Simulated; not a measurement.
Two isomers of C4H6F2O: A = `F[C@@H]1CC[C@H](F)O1`, B = `F[C@@H]1CO[C@@H](F)C1`.

Program: an electronic-structure code. Geometries: PBE0-D4/def2-TZVP. ΔE: electronic, gas phase. CCSD(T)/CBS is the MP2 limit (def2-TZVPP, def2-QZVPP) plus CCSD(T) − MP2 in def2-TZVPP, frozen cores. Functionals use def2-TZVPP. B3LYP here is the variant with VWN-RPA as its local correlation; programs differ in this.

A:

Z-matrix (Å, degrees):
```
C
C 1 1.527
O 1 1.396 2 107.2
F 1 1.373 2 110.3 3 119.3
H 1 1.092 2 115.6 3 -120.2
C 2 1.526 1 103.7 3 6.5
H 2 1.089 1 111.9 3 128.8
H 2 1.090 1 108.0 3 -112.1
C 3 1.386 1 110.3 2 15.5
H 6 1.092 2 111.4 1 92.4
H 6 1.089 2 114.2 1 -144.2
F 9 1.380 3 110.1 1 87.0
H 9 1.091 3 108.1 1 -156.6
```

B:

Z-matrix (Å, degrees):
```
C
C 1 1.514
C 1 1.524 2 103.2
F 1 1.387 2 109.8 3 -117.0
H 1 1.092 2 113.1 3 123.6
O 2 1.422 1 104.9 3 28.2
H 2 1.096 1 110.7 3 -91.0
H 2 1.089 1 112.4 3 146.0
C 3 1.526 1 104.2 2 -10.4
H 3 1.090 1 112.7 2 109.0
H 3 1.090 1 109.3 2 -130.0
F 9 1.391 3 108.7 1 107.5
H 9 1.091 3 116.0 1 -132.8
```

**Question.** Which is lower in electronic energy at CCSD(T)/CBS, and by how much? (An estimate is asked.)

**Answer.** The calculation gave: A, by 29.4 kJ/mol.

**Question.** Give E(B) − E(A) in kJ/mol with B3LYP-D4, CCSD/def2-TZVPP, B3LYP, ωB97M-V, r2SCAN-D4, PBE0-D4, CCSD(T)/def2-SVP. (An estimate is asked.)

**Answer.** The calculation gave: B3LYP-D4 27.9, CCSD/def2-TZVPP 30.8, B3LYP 27.5, ωB97M-V 29.7, r2SCAN-D4 30.9, PBE0-D4 30.5, CCSD(T)/def2-SVP 37.1. None reverses the order clearly.

**Question.** Does the order hold for the free energy at 298.15 K (harmonic terms from PBE0-D4)? (Best estimate.)

**Answer.** The calculation gave: Yes: G(B) − G(A) = +28.1 kJ/mol. Modes under 60 cm⁻¹, often nearly free rotors, make the harmonic entropy too high.

Largest T1 diagnostic: 0.012.

At CCSD(T), def2-SVP lies +7.7 kJ/mol from the extrapolated value and def2-TZVPP +1.9 kJ/mol. Leaving LDA and LC-ωPBE aside and taking each functional with its dispersion term where it has one, the values, not all of them listed here, spread over 5.5 kJ/mol, from BLYP-D4 to PBE-QIDH.

Wall times of runs on species here (13 atoms): BLYP-D4/def2-TZVPP single point (2 runs), 2.5 to 3.3 s each; PBE0-D4/def2-TZVPP single point (2 runs), 3.7 to 4.6 s each; B3LYP-D4/def2-TZVPP single point (2 runs), 6.5 to 8 s each; CCSD(T)/def2-SVP single point (2 runs), 15 to 18 s each; PBE0-D4/def2-TZVP relaxation (2 runs), 43 to 53 s each; CCSD(T)/def2-TZVPP single point (2 runs), 12 to 19 min each. They ran on 4 threads of Arm Neoverse V2 or Intel Xeon Platinum 8259CL. The hosts were shared with other jobs. The program was a development build.
